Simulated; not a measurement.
`CCOB(F)Cl` + `CC(C)N` → `CC(C)NB(F)Cl` + `CCO`  (ligand exchange at a B–O bond)

Computed with an electronic-structure code on PBE0-D4/def2-TZVP structures; ΔE is electronic, products minus reactants. CBS: MP2 limit from def2 TZ/QZ plus the TZ coupled-cluster correction, frozen cores. Functionals use def2-TZVPP. One conformer a species, not always the lowest.

`CCOB(F)Cl`:

```xyz
11

C     0.188    1.429    0.029
C     0.343    0.108    0.739
O    -0.730   -0.771    0.413
B    -0.721   -1.651   -0.587
F    -1.798   -2.385   -0.794
Cl    0.659   -1.903   -1.661
H    -0.774    1.886    0.269
H     0.253    1.299   -1.053
H     0.982    2.113    0.338
H     1.296   -0.365    0.486
H     0.302    0.238    1.822
```

`CC(C)N`:

Z-matrix (Å, degrees):
```
C
C 1 1.517
H 1 1.094 2 111.2
H 1 1.093 2 110.1 3 119.6
H 1 1.092 2 111.0 3 -119.9
C 2 1.517 1 111.4 3 179.9
N 2 1.458 1 108.8 3 -60.1
H 2 1.104 1 107.8 3 61.7
H 6 1.094 2 111.2 1 -179.8
H 6 1.092 2 111.0 1 -59.9
H 6 1.093 2 110.1 1 60.5
H 7 1.013 2 110.6 1 60.0
H 7 1.013 2 110.6 1 178.4
```

`CC(C)NB(F)Cl`:

Z-matrix (Å, degrees):
```
C
C 1 1.520
H 1 1.092 2 110.8
H 1 1.095 2 110.7 3 119.4
H 1 1.091 2 110.8 3 -120.5
C 2 1.520 1 111.8 3 -58.0
N 2 1.452 1 110.6 3 178.2
H 2 1.093 1 108.7 3 61.9
H 6 1.092 2 110.8 1 58.0
H 6 1.095 2 110.7 1 -61.5
H 6 1.091 2 110.8 1 178.5
B 7 1.386 2 129.0 1 -119.2
H 7 1.010 2 114.4 1 61.2
F 12 1.332 7 119.9 2 -179.9
Cl 12 1.768 7 122.6 2 0.1
```

`CCO`:

```xyz
9

C    -0.483    0.754   -0.177
C     0.014   -0.570    0.360
O     0.981   -1.173   -0.477
H    -1.264    1.166    0.469
H    -0.893    0.633   -1.182
H     0.327    1.489   -0.225
H    -0.808   -1.287    0.419
H     0.406   -0.443    1.379
H     1.721   -0.567   -0.566
```

```json
{"level": "ωB97M-V", "ΔE (kJ/mol)": "12.7"}
{"level": "B2PLYP", "ΔE (kJ/mol)": "13.7"}
```

(1) What does CCSD(T)/CBS give? (Estimate.)

Largest T1 diagnostic among the species: 0.011.

## Answers

(1) The program gave: +12.5 kJ/mol. The listed levels differ from it by 0.2, 1.2 kJ/mol.

In def2-TZVPP, CCSD(T) changes the Hartree–Fock value by −5.2 kJ/mol (the triples alone add −0.3 kJ/mol) and MP2 changes it by −6.2 kJ/mol.

CCSD(T)/CBS has its own doubt, a few kJ/mol and more with outer-core shells, so smaller differences from it don't rank the levels.

Wall-clock times of runs on species here (9 to 15 atoms): PBE0-D4/def2-TZVPP single point (4 runs), 2.2 to 2.8 s each on 2 to 4 threads, plus one NVIDIA H100 GPU for one of the runs; wB97M-V/def2-TZVPP single point (4 runs), 3.5 to 9 s each on 2 to 4 threads, plus one NVIDIA H100 GPU for one of the runs; PBE0-D4/def2-TZVP relaxation (4 runs), 14 to 32 s each on 2 to 4 threads, plus one NVIDIA H100 GPU for one of the runs; PBE0-D4/def2-TZVP vibrational analysis (3 runs), 63 s to 2.6 min each on 2 to 4 threads. They ran on various AMD EPYC and Arm Neoverse processors (where recorded). Some hosts and some GPUs were shared, so the times are rough. The program was a development build.
